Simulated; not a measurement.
The numbers below are computed, except where a source is named.
Po I, configuration [Xe] 4f14 5d9 6s2 6p4 7p1 (not the ground configuration).

Code: a radial shooting solver on a logarithmic mesh with Libxc functionals. Model: non-relativistic Kohn-Sham, revTPSS, spin-unpolarised, spherical densities, point nucleus; meta-GGA in the generalised Kohn-Sham scheme; relativity is left out, which matters for an element this heavy.

Energy parts (hartree):
part                       energy
total                 -20676.6423
kinetic                20671.9464
electron-nucleus      -49139.4521
Hartree                 8165.1226
exchange-correlation    -374.2592

Orbitals (lengths in bohr, moments of r in powers of bohr; <r^-3> diverges for s and p1/2):
[
 {"orbital": "1s", "occ.": "2", "eigenvalue (hartree)": "-3055.220", "<r^-3>": "-", "<r^4>": "4.729e-07"},
 {"orbital": "2s", "occ.": "2", "eigenvalue (hartree)": "-518.2069", "<r^-3>": "-", "<r^4>": "0.00007529"},
 {"orbital": "2p", "occ.": "6", "eigenvalue (hartree)": "-499.3103", "<r^-3>": "21120", "<r^4>": "0.00004701"},
 {"orbital": "3s", "occ.": "2", "eigenvalue (hartree)": "-125.3819", "<r^-3>": "-", "<r^4>": "0.002502"},
 {"orbital": "3p", "occ.": "6", "eigenvalue (hartree)": "-116.3872", "<r^-3>": "4674", "<r^4>": "0.002198"},
 {"orbital": "3d", "occ.": "10", "eigenvalue (hartree)": "-99.71928", "<r^-3>": "841.0", "<r^4>": "0.001437"},
 {"orbital": "4s", "occ.": "2", "eigenvalue (hartree)": "-28.98252", "<r^-3>": "-", "<r^4>": "0.05256"},
 {"orbital": "4p", "occ.": "6", "eigenvalue (hartree)": "-24.99220", "<r^-3>": "1141", "<r^4>": "0.05565"},
 {"orbital": "4d", "occ.": "10", "eigenvalue (hartree)": "-17.64399", "<r^-3>": "184.6", "<r^4>": "0.06236"},
 {"orbital": "4f", "occ.": "14", "eigenvalue (hartree)": "-7.63960", "<r^-3>": "43.56", "<r^4>": "0.08202"},
 {"orbital": "5s", "occ.": "2", "eigenvalue (hartree)": "-5.46869", "<r^-3>": "-", "<r^4>": "1.160"},
 {"orbital": "5p", "occ.": "6", "eigenvalue (hartree)": "-4.07742", "<r^-3>": "227.5", "<r^4>": "1.529"},
 {"orbital": "5d", "occ.": "9", "eigenvalue (hartree)": "-1.76276", "<r^-3>": "27.37", "<r^4>": "3.446"},
 {"orbital": "6s", "occ.": "2", "eigenvalue (hartree)": "-0.71707", "<r^-3>": "-", "<r^4>": "43.47"},
 {"orbital": "6p", "occ.": "4", "eigenvalue (hartree)": "-0.40415", "<r^-3>": "26.48", "<r^4>": "86.04"},
 {"orbital": "7p", "occ.": "1", "eigenvalue (hartree)": "-0.04417", "<r^-3>": "1.191", "<r^4>": "11100"}
]

The highest occupied level is 7p at -1.202 eV. The density falls to 0.001 e/bohr^3 at r = 4.52 bohr. Summed over all electrons, <r^2> = 156.5 bohr^2, which gives a Langevin (diamagnetic) susceptibility term of -124 x 10^-6 cm^3/mol.

The calculation behind this needed 0.18 s on one thread (processor not recorded).
